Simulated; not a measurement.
Reactions of `BC[CH2][ZnH]`.

Computed with an electronic-structure code on PBE0-D4/def2-TZVP structures; ΔE is electronic, products minus reactants. CCSD(T)/CBS adds triple-zeta CCSD(T) − MP2 to the extrapolated MP2 energy (def2 sets, frozen cores). This one scheme is used for every species, atoms too. DFT in def2-TZVPP. No spin–orbit coupling; open shells (•) take unrestricted orbitals. Spin–orbit coupling would lower the free atoms: a little for B, C. Elements past krypton have def2 core potentials. Bonds to I, Zn are less sure, by a few kJ/mol each and by 10 to 20 or more in all where they break to atoms, as the def2 sets lack core-valence functions. Scalar relativity is left out up to krypton. One conformer a species, not always the lowest. Close contacts that the SMILES don't draw, and that count in the energies: Zn···N 2.48 Å in `NC[CH2][ZnH]`.

```json
{"reaction": "`BC[CH2][ZnH]` + `C1CO1` → `BCC1CO1` + `[CH3][ZnH]`", "CCSD/CBS(def2) (kcal/mol)": "-9.4", "PBE0-D4 (kcal/mol)": "-8.9", "MP2/CBS(def2) (kcal/mol)": "-9.6"}
{"reaction": "`BC[CH2][ZnH]` + H₂S → `S[CH2][ZnH]` + `BC`", "CCSD/CBS(def2) (kcal/mol)": "-1.7", "PBE0-D4 (kcal/mol)": "-1.7", "MP2/CBS(def2) (kcal/mol)": "-2.1"}
{"reaction": "`BC[CH2][ZnH]` + NH₃ → `NC[CH2][ZnH]` + BH₃", "CCSD/CBS(def2) (kcal/mol)": "14.4", "PBE0-D4 (kcal/mol)": "15.3", "MP2/CBS(def2) (kcal/mol)": "15.3"}
{"reaction": "`BC[CH2][ZnH]` + H₂O → `BCCO` + `[ZnH2]`", "CCSD/CBS(def2) (kcal/mol)": "13.8", "PBE0-D4 (kcal/mol)": "12.5", "MP2/CBS(def2) (kcal/mol)": "17.4"}
{"reaction": "`BC[CH2][ZnH]` + CH₃SH → `CS[CH2][ZnH]` + `BC`", "CCSD/CBS(def2) (kcal/mol)": "-4.1", "PBE0-D4 (kcal/mol)": "-4.3", "MP2/CBS(def2) (kcal/mol)": "-5.3"}
{"reaction": "`BC[CH2][ZnH]` → B• + 2 C• + 7 H• + Zn (atom)", "CCSD/CBS(def2) (kcal/mol)": "854.4", "PBE0-D4 (kcal/mol)": "872.1", "MP2/CBS(def2) (kcal/mol)": "872.8"}
{"reaction": "`BC[CH2][ZnH]` + `C[SiH](N)Cl` → `BN[SiH](C)Cl` + `C[CH2][ZnH]`", "CCSD/CBS(def2) (kcal/mol)": "-31.8", "PBE0-D4 (kcal/mol)": "-31.5", "MP2/CBS(def2) (kcal/mol)": "-32.2"}
{"reaction": "`BC[CH2][ZnH]` + `[CH2]1[NH][AlH]1` → `B[N]1[CH2][AlH]1` + `C[CH2][ZnH]`", "CCSD/CBS(def2) (kcal/mol)": "-32.9", "PBE0-D4 (kcal/mol)": "-33.2", "MP2/CBS(def2) (kcal/mol)": "-33.7"}
{"reaction": "`BC[CH2][ZnH]` + H₂ → `C[CH2][ZnH]` + BH₃", "CCSD/CBS(def2) (kcal/mol)": "-4.2", "PBE0-D4 (kcal/mol)": "-2.0", "MP2/CBS(def2) (kcal/mol)": "-2.2"}
{"reaction": "`BC[CH2][ZnH]` + HI → `BCCI` + `[ZnH2]`", "CCSD/CBS(def2) (kcal/mol)": "1.9", "PBE0-D4 (kcal/mol)": "2.6", "MP2/CBS(def2) (kcal/mol)": "1.8"}
```

Task: Give the CCSD(T)/CBS values in the same order. (An estimate is asked.)

Result: Computed: -9.2, -1.6, 14.6, 14.7, -4.4, 863.8, -32.0, -33.0, -3.0, 1.9 kcal/mol.

Largest T1 diagnostic: 0.017, for Zn (atom).

Wall-clock times of runs on species here (2 to 12 atoms): PBE0-D4/def2-TZVPP single point (23 runs), 0.05 to 4.4 s each on 2 to 4 threads; CCSD(T)/def2-TZVPP single point (16 runs), 0.1 s to 3.6 min each on 2 to 4 threads, plus one NVIDIA H100 GPU for one of the runs; PBE0-D4/def2-TZVP relaxation (23 runs), 0.15 to 63 s each on 2 to 4 threads, plus one NVIDIA H100 GPU for one of the runs; PBE0-D4/def2-TZVP vibrational analysis (19 runs), 0.15 s to 2.6 min each on 2 to 4 threads, plus one NVIDIA H100 GPU for one of the runs. They ran on various AMD EPYC, Arm Neoverse and Intel Xeon processors (where recorded). Some hosts and some GPUs were shared, and the program was a development build.
